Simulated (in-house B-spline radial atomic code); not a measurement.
Ionising Hs72+ with different functionals

Computed with a B-spline radial code for spherical atoms: scalar-relativistic (spin-free X2C) Hamiltonian, Fermi nucleus of rms radius 5.96664 fm, spin-polarised at highest spin, spherical fractional occupations for the functionals. The ionisation energy is the difference of two self-consistent energies, [Ar] 3d10 4s2 4p6 → [Ar] 3d10 4s2 4p5, without Breit or QED terms; ε is the level of the shell that loses the electron (its least bound occupied spin orbital). There is no spin-orbit coupling in this Hamiltonian.

Hybrids are left out here: with spherical fractional occupations of an open shell their exact exchange keeps a self-interaction that integer-occupation calculations don't have.

| method | rung | ΔSCF (eV) | -ε(4p) (eV) |
| --- | --- | --- | --- |
| LDA PW92 | LDA | 5907.6 | 5861.0 |
| LDA VWN5 | LDA | 5907.6 | 5861.0 |
| RPBE | GGA | 5908.0 | 5861.8 |
| SCAN | meta-GGA | 5911.5 | 5866.3 |
| revTPSS | meta-GGA | 5908.9 | 5863.0 |

(1) How do they compare with the NIST value?

Answers

(1) NIST lists 5700 eV ± 70 (tabulated theory, ground level to ground level). Errors run from +207.6 to +211.5 eV. The correlated functionals all miss on the same side by more than they spread, so the cause is common to them (spin-orbit coupling, Breit-QED terms, multiplet and fine-structure energies, or a listed next ion that isn't the cheapest removal here) and closeness doesn't rank the functionals.

Timing: 5 timed runs behind this took 0.12 to 0.25 s of wall time each (median 0.2 s), on one thread (processor not recorded).
